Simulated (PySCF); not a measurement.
H5O4Si, SMILES O[Si](O)(O)[OH2+], charge +1. Atoms are numbered in the order given.

```xyz
10

O      0.4324    -0.3699     1.5911
Si     0.1998    -0.0579     0.0328
O      0.0693    -1.2607    -1.0337
O      0.8766     1.3297    -0.4191
O     -1.5688     0.3961    -0.1610
H      0.2610    -1.2147     2.0284
H      0.7982    -1.7589    -1.4266
H      1.5854     1.7615     0.0778
H     -1.8465     1.3299    -0.0995
H     -2.0719    -0.0682    -0.8587
```
Charge +1, spin multiplicity 1.

Geometry optimised at r2SCAN-D4/def2-SVP. The values are those of a single conformer.

Level of theory: ωB97X/def2-TZVP in PySCF.

Atomic charges (e):

```json
[
 {"atom": "O1", "meta-Löwdin": "…", "IAO": "-0.78", "Löwdin": "-0.03", "Mulliken": "-0.46"},
 {"atom": "Si2", "meta-Löwdin": "1.68", "IAO": "1.79", "Löwdin": "-0.16", "Mulliken": "0.88"},
 {"atom": "O3", "meta-Löwdin": "…", "IAO": "-0.79", "Löwdin": "-0.04", "Mulliken": "-0.52"},
 {"atom": "O4", "meta-Löwdin": "…", "IAO": "-0.79", "Löwdin": "-0.03", "Mulliken": "-0.48"},
 {"atom": "O5", "meta-Löwdin": "…", "IAO": "-0.58", "Löwdin": "0.13", "Mulliken": "-0.45"},
 {"atom": "H6", "meta-Löwdin": "…", "IAO": "0.42", "Löwdin": "0.22", "Mulliken": "0.38"},
 {"atom": "H7", "meta-Löwdin": "…", "IAO": "0.42", "Löwdin": "0.22", "Mulliken": "0.39"},
 {"atom": "H8", "meta-Löwdin": "…", "IAO": "0.42", "Löwdin": "0.22", "Mulliken": "0.39"},
 {"atom": "H9", "meta-Löwdin": "0.42", "IAO": "0.45", "Löwdin": "0.24", "Mulliken": "0.43"},
 {"atom": "H10", "meta-Löwdin": "0.43", "IAO": "0.45", "Löwdin": "0.25", "Mulliken": "0.43"}
]
```

Question: Fill in the missing entries. (Estimate from the structure and the level; the computed values follow.)

Answer: 
- O1, meta-Löwdin: -0.72
- O3, meta-Löwdin: -0.74
- O4, meta-Löwdin: -0.73
- O5, meta-Löwdin: -0.53
- H6, meta-Löwdin: 0.40
- H7, meta-Löwdin: 0.40
- H8, meta-Löwdin: 0.40

Computed Mayer and Wiberg (Löwdin basis) orders of the bonds:
```
bond    Mayer  Wiberg
------  -----  ------
O1–Si2   1.36    1.81
Si2–O3   1.29    1.77
Si2–O4   1.34    1.78
Si2–O5   0.66    0.99
O1–H6    0.83    0.99
O3–H7    0.83    0.99
O4–H8    0.83    0.98
O5–H9    0.81    0.97
O5–H10   0.80    0.96
```
